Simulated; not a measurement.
All-electron atom: the scandium ion Sc+ in [Ar] 3d1 4s1.

Calculated with a radial shooting solver on a logarithmic mesh with Libxc functionals: Dirac Kohn-Sham, PBE, spin-unpolarised, spherical densities, finite nucleus; open shells fill j = l - 1/2 first; Fermi nuclear charge, rms radius 3.5459 fm.

Energy parts (eV):
part                      energy
total                 -20784.288
kinetic                20967.352
electron-nucleus      -49264.201
Hartree                 8566.624
exchange-correlation   -1054.063

Orbitals (lengths in bohr, moments of r in powers of bohr; <r^-3> diverges for s and p1/2; r(90%) holds 90 % of the orbital's charge):
orbital  occ.  eigenvalue (eV)     <r^2>  r(90%)  <r^-3>      <r>
1s1/2       2        -4403.680  0.007176   0.130       -  0.07304
2s1/2       2        -481.2211    0.1396   0.534       -   0.3433
2p1/2       2        -398.2616    0.1157   0.504       -   0.3059
2p3/2       4        -393.6192    0.1175   0.508   220.0   0.3085
3s1/2       2         -62.0198     1.333    1.61       -    1.075
3p1/2       2         -40.9471     1.591    1.79       -    1.162
3p3/2       4         -40.4372     1.613    1.80   24.32    1.170
3d3/2       1          -9.9821     3.786    2.97   1.498    1.698
3d5/2       0          -9.9492     3.805    2.98   1.482    1.703
4s1/2       1          -9.7254     12.90    4.97       -    3.369
4p1/2       0          -6.3445     19.49    6.15       -    4.134
4p3/2       0          -6.3064     19.67    6.17   1.829    4.154

The highest occupied level is 4s1/2 at -9.725 eV. The configuration is held as typed, so some empty levels lie below it. The electron density at the nucleus is 7260 e/bohr^3. For comparison, the ionisation energy in NIST's Atomic Spectra Database is 12.800 eV (measured). In exact Kohn-Sham theory the highest level is minus the ionisation energy, but local and semilocal functionals leave it too shallow, through self-interaction and a potential that decays too fast; potentials with the right tail come closer.

Beside tabulated values, note that spin-unpolarised runs miss the spin-polarisation part of the exchange energy of open shells.

Cost: the calculation behind this took 0.13 s on one thread (processor not recorded).
